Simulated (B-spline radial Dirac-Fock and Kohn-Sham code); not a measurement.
# Auger decay of the 4d5/2 hole in Pa⁺

System: protactinium as Pa⁺, [Rn] 5f2 7s2.

Method: a relativistic independent-particle model: LDA orbitals of the hole state, radiative multipoles to third order, Auger rates from the Coulomb interaction with a continuum orbital, Dirac-Fock energies. Computed with a radial finite-basis atomic code. Kinetic energies are configuration averages from the vacuum level; the two-hole energies are estimated from single-hole states.

| transition | kinetic energy (eV) | width (meV) | share (%) |
| --- | --- | --- | --- |
| N5-N7O1 | 3.86 | 794 | 12.1 |
| N5-N6O2 | 59.49 | 55.6 | 0.8 |
| N5-N7O2 | 69.20 | 832 | 12.7 |
| N5-N6O3 | 111.0 | 106 | 1.6 |
| N5-N7O3 | 121.0 | 780 | 11.9 |
| N5-O1O3 | 170.4 | 22.8 | 0.3 |
| N5-N6O4 | 210.7 | 49.0 | 0.7 |
| N5-N6O5 | 218.4 | 705 | 10.7 |
| N5-N7O4 | 220.4 | 734 | 11.2 |
| N5-N7O5 | 228.5 | 1330 | 20.3 |
| N5-O2O3 | 233.5 | 24.8 | 0.4 |
| N5-O1O5 | 275.0 | 92.2 | 1.4 |
| N5-N7P1 | 279.2 | 153 | 2.3 |
| N5-N7P2 | 301.1 | 133 | 2.0 |
| N5-N7P3 | 310.7 | 119 | 1.8 |
| N5-N7Q1 | 335.7 | 26.1 | 0.4 |
| N5-O2O5 | 339.3 | 76.9 | 1.2 |
| N5-O3O5 | 391.1 | 103 | 1.6 |
| N5-O4O5 | 488.0 | 100 | 1.5 |
| N5-O5O5 | 495.8 | 112 | 1.7 |

Coster-Kronig rates are the weakest part of this model and often come out 1.5 to 2.5 times too large. Channels within a few eV of threshold rest on estimated energies and may be closed in reality. The listed channels hold 97 % of the non-radiative rate. Summed by principal shells, of 6.58 eV in all: NNO 82.2 %, NOO 9.7 %, NNP 6.7 %, NOP 0.9 %, NNQ 0.4 %.
